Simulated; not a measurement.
The numbers below are computed, except where a source is named.
Task: These are the eigenvalues of the occupied orbitals of an atom or ion with whole-number occupations (eV). Code: a radial shooting solver on a logarithmic mesh with Libxc functionals. Model: Dirac Kohn-Sham, LDA (Slater exchange, Perdew-Wang correlation), spin-unpolarised, spherical densities, point nucleus.

| orbital | eigenvalue |
|---|---|
| 1s1/2 | -95707.87 |
| 2s1/2 | -17354.93 |
| 2p1/2 | -16692.37 |
| 2p3/2 | -14094.38 |
| 3s1/2 | -4250.756 |
| 3p1/2 | -3950.646 |
| 3p3/2 | -3365.019 |
| 3d3/2 | -2875.979 |
| 3d5/2 | -2752.770 |
| 4s1/2 | -1017.595 |
| 4p1/2 | -886.0494 |
| 4p3/2 | -739.4823 |
| 4d3/2 | -526.1582 |
| 4d5/2 | -498.8232 |
| 4f5/2 | -220.4520 |
| 4f7/2 | -213.9398 |
| 5s1/2 | -207.4516 |
| 5p1/2 | -159.9862 |
| 5p3/2 | -129.2322 |
| 5d3/2 | -60.8626 |
| 5d5/2 | -56.6160 |
| 6s1/2 | -32.0512 |
| 6p1/2 | -19.7708 |
| 6p3/2 | -15.3057 |
| 7p1/2 | -2.1459 |

Which element is it, and in what charge state? The configuration may be excited. Open shells, if any, fill j = l - 1/2 first.

Result: Z = 85, astatine, charge 0: At in [Xe] 4f14 5d8 6s2 6p5 7p2. The list shows which subshells hold electrons but not how many an open one holds; the 1s level, -3517.2 hartree, gives Z - s = 83.9 by -(Z - s)^2/2, which with screening and relativity narrows Z to a few neighbours, and the depths of the outer levels then fix element, charge and occupations together.

The calculation behind this needed 0.18 s of wall time on one thread (processor not recorded).
